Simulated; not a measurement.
`C=[CH][AlH][SiH2]Cl` → `C=[CH][AlH][Cl]` + `[SiH2]`  (silylene formation by 1,1-elimination)

Calculated with an electronic-structure code (gas phase, PBE0-D4/def2-TZVP geometries, no zero-point term in ΔE). CCSD(T)/CBS adds triple-zeta CCSD(T) − MP2 to the extrapolated MP2 energy (def2 sets, frozen cores). This one scheme is used for every species. DFT in def2-TZVPP. Each species was taken in one conformer, which may not be the lowest.

```tsv
level	ΔE (kJ/mol)
PBE0	174.1
MP2/def2-QZVPP	169.3
```

What does CCSD(T)/CBS give? (Estimate.)

The calculation gave: +159.3 kJ/mol. The listed levels differ from it by 14.8, 10.0 kJ/mol.

Largest T1 diagnostic among the species: 0.014.

In def2-TZVPP, CCSD(T) changes the Hartree–Fock value by +20.3 kJ/mol (the triples alone add +5.5 kJ/mol) and MP2 changes it by +33.4 kJ/mol. The D4 term adds +13.0 kJ/mol with B3LYP and +7.4 kJ/mol with PBE0; it sums over pairs of atoms, weighted by their polarisabilities, and B3LYP, whose exchange is more repulsive, gets the larger term. From PBE to PBE0 (25 % exact exchange), in def2-TZVPP and without D4, ΔE moves by +4.3 kJ/mol.

B3LYP here is the variant with VWN-RPA as its local correlation; programs differ in this.

CCSD(T)/CBS has its own doubt, a few kJ/mol and more with outer-core shells, so smaller differences from it don't rank the levels.

Wall times of runs on species here (3 to 8 atoms): CCSD(T)/def2-QZVPP single point, 2.1 s; PBE0-D4/def2-TZVP vibrational analysis (2 runs), 0.9 s to 2.1 min each. They ran on 2 threads (processor not recorded). The program was a development build.
